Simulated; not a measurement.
Consider the isomerisation: `O[SiH2]/C=C/[SiH3]` → `COC1[SiH2][SiH2]1`.

Calculated with an electronic-structure code (gas phase, PBE0-D4/def2-TZVP geometries, no zero-point term in ΔE). CBS: MP2 limit from def2 TZ/QZ plus the TZ coupled-cluster correction, frozen cores. Functionals use def2-TZVPP. B3LYP here is the variant with VWN-RPA as its local correlation; programs differ in this. HSE06 is defined as in plane-wave codes. One conformer a species, not always the lowest.

```json
{"level": "LDA (SPW92)", "ΔE (kcal/mol)": "49.1", "difference from CCSD(T)/CBS": "-17.0"}
{"level": "PBE-D4", "ΔE (kcal/mol)": "54.1", "difference from CCSD(T)/CBS": "-12.0"}
{"level": "revPBE-D4", "ΔE (kcal/mol)": "55.4", "difference from CCSD(T)/CBS": "-10.7"}
{"level": "BLYP-D4", "ΔE (kcal/mol)": "62.9", "difference from CCSD(T)/CBS": "-3.2"}
{"level": "r2SCAN-D4", "ΔE (kcal/mol)": "60.1", "difference from CCSD(T)/CBS": "-6.0"}
{"level": "B97M-V", "ΔE (kcal/mol)": "60.3", "difference from CCSD(T)/CBS": "-5.8"}
{"level": "B3LYP-D4", "ΔE (kcal/mol)": "64.4", "difference from CCSD(T)/CBS": "-1.7"}
{"level": "r2SCANh-D4", "ΔE (kcal/mol)": "60.6", "difference from CCSD(T)/CBS": "-5.5"}
{"level": "r2SCAN0-D4", "ΔE (kcal/mol)": "61.3", "difference from CCSD(T)/CBS": "-4.8"}
{"level": "HSE06-D4", "ΔE (kcal/mol)": "56.8", "difference from CCSD(T)/CBS": "-9.3"}
{"level": "BHLYP-D4", "ΔE (kcal/mol)": "67.7", "difference from CCSD(T)/CBS": "1.6"}
{"level": "CAM-B3LYP-D4", "ΔE (kcal/mol)": "65.0", "difference from CCSD(T)/CBS": "-1.1"}
{"level": "ωB97X-V", "ΔE (kcal/mol)": "61.2", "difference from CCSD(T)/CBS": "-4.9"}
{"level": "ωB97M-V", "ΔE (kcal/mol)": "63.9", "difference from CCSD(T)/CBS": "-2.2"}
{"level": "B2PLYP", "ΔE (kcal/mol)": "66.3", "difference from CCSD(T)/CBS": "0.2"}
{"level": "PBE-QIDH", "ΔE (kcal/mol)": "61.7", "difference from CCSD(T)/CBS": "-4.4"}
{"level": "PBE", "ΔE (kcal/mol)": "54.4", "difference from CCSD(T)/CBS": "-11.7"}
{"level": "revPBE", "ΔE (kcal/mol)": "56.0", "difference from CCSD(T)/CBS": "-10.1"}
{"level": "BLYP", "ΔE (kcal/mol)": "63.4", "difference from CCSD(T)/CBS": "-2.7"}
{"level": "r2SCAN", "ΔE (kcal/mol)": "60.2", "difference from CCSD(T)/CBS": "-5.9"}
{"level": "PBE0", "ΔE (kcal/mol)": "57.1", "difference from CCSD(T)/CBS": "-9.0"}
{"level": "B3LYP", "ΔE (kcal/mol)": "64.8", "difference from CCSD(T)/CBS": "-1.3"}
{"level": "r2SCANh", "ΔE (kcal/mol)": "60.7", "difference from CCSD(T)/CBS": "-5.4"}
{"level": "r2SCAN0", "ΔE (kcal/mol)": "61.4", "difference from CCSD(T)/CBS": "-4.7"}
{"level": "BHLYP", "ΔE (kcal/mol)": "68.2", "difference from CCSD(T)/CBS": "2.1"}
{"level": "CAM-B3LYP", "ΔE (kcal/mol)": "65.3", "difference from CCSD(T)/CBS": "-0.8"}
{"level": "LC-ωPBE", "ΔE (kcal/mol)": "59.2", "difference from CCSD(T)/CBS": "-6.9"}
{"level": "RPA@PBE/def2-TZVPP", "ΔE (kcal/mol)": "63.7", "difference from CCSD(T)/CBS": "-2.4"}
{"level": "HF/def2-SVP", "ΔE (kcal/mol)": "68.5", "difference from CCSD(T)/CBS": "2.4"}
{"level": "MP2/def2-SVP", "ΔE (kcal/mol)": "61.4", "difference from CCSD(T)/CBS": "-4.7"}
{"level": "CCSD/def2-SVP", "ΔE (kcal/mol)": "60.2", "difference from CCSD(T)/CBS": "-5.9"}
{"level": "HF/def2-TZVPP", "ΔE (kcal/mol)": "75.9", "difference from CCSD(T)/CBS": "9.8"}
{"level": "SCS-MP2/def2-TZVPP", "ΔE (kcal/mol)": "69.0", "difference from CCSD(T)/CBS": "2.9"}
{"level": "CCSD/def2-TZVPP", "ΔE (kcal/mol)": "66.9", "difference from CCSD(T)/CBS": "0.8"}
{"level": "HF/def2-QZVPP", "ΔE (kcal/mol)": "76.3", "difference from CCSD(T)/CBS": "10.2"}
{"level": "MP2/def2-QZVPP", "ΔE (kcal/mol)": "67.9", "difference from CCSD(T)/CBS": "1.8"}
{"level": "SCS-MP2/def2-QZVPP", "ΔE (kcal/mol)": "69.5", "difference from CCSD(T)/CBS": "3.4"}
{"level": "HF/CBS(def2)", "ΔE (kcal/mol)": "76.3", "difference from CCSD(T)/CBS": "10.2"}
{"level": "MP2/CBS(def2)", "ΔE (kcal/mol)": "68.0", "difference from CCSD(T)/CBS": "1.9"}
{"level": "CCSD/CBS(def2)", "ΔE (kcal/mol)": "67.5", "difference from CCSD(T)/CBS": "1.4"}
{"level": "CCSD(T)/CBS", "ΔE (kcal/mol)": "66.1", "difference from CCSD(T)/CBS": "0"}
```

Largest T1 diagnostic among the species: 0.013.

At CCSD(T), def2-SVP lies −6.9 kcal/mol from the extrapolated value and def2-TZVPP −0.5 kcal/mol. From PBE to PBE0 (25 % exact exchange), in def2-TZVPP and without D4, ΔE moves by +2.7 kcal/mol.

CCSD(T)/CBS has its own doubt, a few kJ/mol and more with outer-core shells, so smaller differences from it don't rank the levels.

Wall times of runs on species here (13 atoms): revPBE-D4/def2-TZVPP single point (2 runs), 2.1 to 2.2 s each; LC-wPBE/def2-TZVPP single point, 3.8 s; r2SCAN-D4/def2-TZVPP single point (2 runs), 4.5 to 6 s each; r2SCAN0-D4/def2-TZVPP single point (2 runs), 6 s each; wB97M-V/def2-TZVPP single point (2 runs), 11 to 14 s each; CCSD(T)/def2-TZVPP single point (2 runs), 3.6 to 4.1 min each. They ran on 4 threads of Intel Xeon 6975P-C (where recorded). Some hosts were shared with other jobs. The program was a development build.
